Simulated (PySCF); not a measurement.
**Spinor energies of At(2+) (astatine, charge +2)**

Start: [Xe] 4f14 5d10 6s1 6p4; 6s1/2 filled at m_j = +1/2; 6p1/2 filled at m_j = +1/2; 6p3/2 filled at m_j = -1/2, +1/2, +3/2. Calculated with PySCF 2.14 in x2c-SVPall-2c with one added diffuse shell each of s, p type (8s12p7d2f, 93 functions): generalised Hartree-Fock with the X2C-1e Hamiltonian and a Gaussian nucleus; one run each with spin-orbit coupling (SO) switched off, then screened by Boettger's factors. This is a chosen level, not necessarily the ground level.

```
spinor shell  electrons  ε, spin-free (eV)  ε, screened SO (eV)  weight of nominal j (screened SO)  rms radius, screened SO (bohr)
       1s1/2          2           -96300.4             -96251.1                              1.000                          0.0172
       2s1/2          2           -17638.3             -17622.1                              1.000                          0.0695
       2p1/2          2           -15032.5             -16923.6                              1.000                          0.0585
       2p3/2          4           -15032.5             -14318.2                              1.000                          0.0672
       3s1/2          2            -4394.7              -4388.7                              1.000                           0.177
       3p1/2          2            -3644.9              -4073.3                              1.000                           0.169
       3p3/2          4            -3644.9              -3478.1                              1.000                           0.186
       3d3/2          4            -2897.7              -2968.9                              1.000                           0.163
       3d5/2          6            -2897.7              -2844.8                              1.000                           0.167
       4s1/2          2            -1092.0              -1089.6                              1.000                           0.386
       4p1/2          2            -842.47              -949.97                              1.000                           0.388
       4d3/2          4            -556.91              -572.25                              1.000                           0.432
       4d5/2          6            -556.91              -544.07                              1.000                           0.438
       4f5/2          6            -243.58              -245.73                              1.000                           0.452
       4f7/2          8            -243.58              -239.29                              1.000                           0.455
       5s1/2          2            -233.20              -232.20                              1.000                           0.845
       5p1/2          2            -158.79              -180.24                              1.000                           0.893
       5p3/2          4            -158.79              -149.59                              1.000                           0.978
       5d3/2          4            -70.225              -72.044                              0.990                            1.18
       5d5/2          6            -70.225              -67.781                              0.993                            1.19
       6s1/2          1            -47.326              -46.718                              1.000                            2.04
       6p3/2          3            -28.223              -28.082                              0.601                            2.50
       6p1/2          1            -28.223              -30.451                              0.709                            2.39
```

Where does 4p3/2 lie, and what is the 4p spin-orbit splitting (screened SO)?

At -799.48 eV, 150.49 eV above 4p1/2.

| quantity | spin-free | screened SO |
| --- | --- | --- |
| E (hartree) | -22846.62323 | -22894.95870 |
| M_J | 5/2 | 5/2 |
| ⟨J²⟩ | 8.761 | 8.762 |
| ⟨L²⟩ | 2.001 | 2.608 |
| ⟨S²⟩ | 3.759 | 3.706 |

Each row is a mean over spinors that exchange with the open shell spreads, by up to 6.080 eV (6p3/2).

Rows whose weight is well below 1 are mixtures of j = l ± 1/2: exchange outweighs spin-orbit coupling there, and the label is only the starting occupation.

Breit and QED terms are absent; they matter most for the inner s and p1/2 levels.

Densities and radii are taken from the X2C orbitals without a picture-change correction, which distorts them close to the nucleus.

Without spin-orbit coupling the j labels of p, d and f shells carry no meaning; the spin-free column gives the mean over the occupied spinors of each nl shell.

Time and hardware: of two timed runs behind this, the shorter needed 3.6 s of wall time and the longer 7.9 s, on one thread of Arm Neoverse V1. The hosts were shared with other jobs. Work shared with other runs, such as the integrals, isn't counted.
